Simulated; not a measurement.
Series AlMe2X: PBE0-D4/def2-SVP single points on relaxed structures, gas phase. Core potentials for I, no spin–orbit coupling. Binding counts from free atoms in the multiplicity of their measured ground term, without zero-point energy. The structures are stationary points that may keep the symmetry of their start.

```json
{"species": "AlMe2H (C2H7Al)", "atoms": "10", "state": "singlet", "geometry": "r2SCAN-D4/def2-TZVP", "HOMO (eV)": "-7.76", "LUMO (eV)": "-0.80", "gap (eV)": "6.95", "binding per atom (eV)": "3.57", "point group (within 0.1 Å)": "C2"}
{"species": "AlMe2Br (C2H6AlBr)", "atoms": "10", "state": "singlet", "geometry": "PBE0-D4/def2-SVP", "HOMO (eV)": "-7.69", "LUMO (eV)": "-0.73", "gap (eV)": "6.96", "binding per atom (eV)": "3.69", "point group (within 0.1 Å)": "C2"}
{"species": "AlMe2I (C2H6AlI)", "atoms": "10", "state": "singlet", "geometry": "PBE-D4/def2-SVP", "HOMO (eV)": "-7.25", "LUMO (eV)": "-1.01", "gap (eV)": "6.24", "binding per atom (eV)": "3.61", "point group (within 0.1 Å)": "C2"}
{"species": "AlMe2F (C2H6AlF)", "atoms": "10", "state": "singlet", "geometry": "PBE-D4/def2-SVP", "HOMO (eV)": "-7.91", "LUMO (eV)": "-0.23", "gap (eV)": "7.68", "binding per atom (eV)": "3.89", "point group (within 0.1 Å)": "–"}
{"species": "AlMe2Cl (C2H6AlCl)", "atoms": "10", "state": "singlet", "geometry": "PBE-D4/def2-SVP", "HOMO (eV)": "-7.84", "LUMO (eV)": "-0.60", "gap (eV)": "7.24", "binding per atom (eV)": "3.74", "point group (within 0.1 Å)": "C2"}
{"species": "AlMe2(CN) (C3H6AlN)", "atoms": "11", "state": "singlet", "geometry": "PBE0-D4/def2-SVP", "HOMO (eV)": "-8.35", "LUMO (eV)": "-1.64", "gap (eV)": "6.70", "binding per atom (eV)": "4.13", "point group (within 0.1 Å)": "C2"}
{"species": "AlMe2(OH) (C2H7AlO)", "atoms": "11", "state": "singlet", "geometry": "PBE-D4/def2-SVP", "HOMO (eV)": "-7.23", "LUMO (eV)": "0.30", "gap (eV)": "7.53", "binding per atom (eV)": "3.82", "point group (within 0.1 Å)": "C2"}
{"species": "AlMe2(PH2) (C2H8AlP)", "atoms": "12", "state": "singlet", "geometry": "r2SCAN-D4/def2-SVP", "HOMO (eV)": "-6.77", "LUMO (eV)": "-0.77", "gap (eV)": "5.99", "binding per atom (eV)": "3.49", "point group (within 0.1 Å)": "–"}
{"species": "AlMe2(NH2) (C2H8AlN)", "atoms": "12", "state": "singlet", "geometry": "PBE-D4/def2-SVP", "HOMO (eV)": "-6.96", "LUMO (eV)": "0.52", "gap (eV)": "7.47", "binding per atom (eV)": "3.72", "point group (within 0.1 Å)": "–"}
{"species": "AlMe2(AsH2) (C2H8AlAs)", "atoms": "12", "state": "singlet", "geometry": "PBE-D4/def2-SVP", "HOMO (eV)": "-6.72", "LUMO (eV)": "-0.87", "gap (eV)": "5.84", "binding per atom (eV)": "3.42", "point group (within 0.1 Å)": "–"}
{"species": "AlMe2(SiH3) (C2H9AlSi)", "atoms": "13", "state": "singlet", "geometry": "PBE0-D4/def2-SVP", "HOMO (eV)": "-7.14", "LUMO (eV)": "-1.33", "gap (eV)": "5.81", "binding per atom (eV)": "3.45", "point group (within 0.1 Å)": "–"}
{"species": "AlMe2(OEt) (C4H11AlO)", "atoms": "17", "state": "singlet", "geometry": "r2SCAN-D4/def2-SVP", "HOMO (eV)": "-7.05", "LUMO (eV)": "0.20", "gap (eV)": "7.24", "binding per atom (eV)": "3.99", "point group (within 0.1 Å)": "–"}
{"species": "AlMe2(NMe2) (C4H12AlN)", "atoms": "18", "state": "singlet", "geometry": "PBE-D4/def2-SVP", "HOMO (eV)": "-6.02", "LUMO (eV)": "0.19", "gap (eV)": "6.20", "binding per atom (eV)": "3.89", "point group (within 0.1 Å)": "–"}
{"species": "AlMe2(OtBu) (C6H15AlO)", "atoms": "23", "state": "singlet", "geometry": "r2SCAN-D4/def2-SVP", "HOMO (eV)": "-7.05", "LUMO (eV)": "0.21", "gap (eV)": "7.26", "binding per atom (eV)": "4.09", "point group (within 0.1 Å)": "–"}
```

The gap (eV) runs from 5.81 (AlMe2(SiH3)) to 7.68 (AlMe2F).

Wall time of the runs, where recorded: PBE0-D4/def2-SVP single point (15 runs, 10 to 23 atoms), 0.45 to 11 s each on 2 to 4 threads; PBE0-D4/def2-TZVP single point (14 runs, 10 to 23 atoms), 1.1 to 6 s each on 2 to 4 threads; r2SCAN-D4/def2-TZVP relaxation (10 atoms), 5 s on 4 threads; PBE0-D4/def2-SVP relaxation (3 runs, 10 to 13 atoms), 6.5 to 8.5 s each on 4 threads; PBE-D4/def2-SVP relaxation (7 runs, 10 to 18 atoms), 4.2 to 21 s each on 2 to 4 threads; r2SCAN-D4/def2-SVP relaxation (3 runs, 12 to 23 atoms), 11 to 38 s each on 4 threads. They ran on various AMD EPYC, Arm Neoverse and Intel Xeon processors. Launch command of the longest: `dft run in.yaml --threads 4 --pin off --events-out ev --progress --plain --max-ram 3916MiB`. The times give a sense of scale, and aren't a controlled comparison. The hosts were shared with other jobs. The program was a development build.
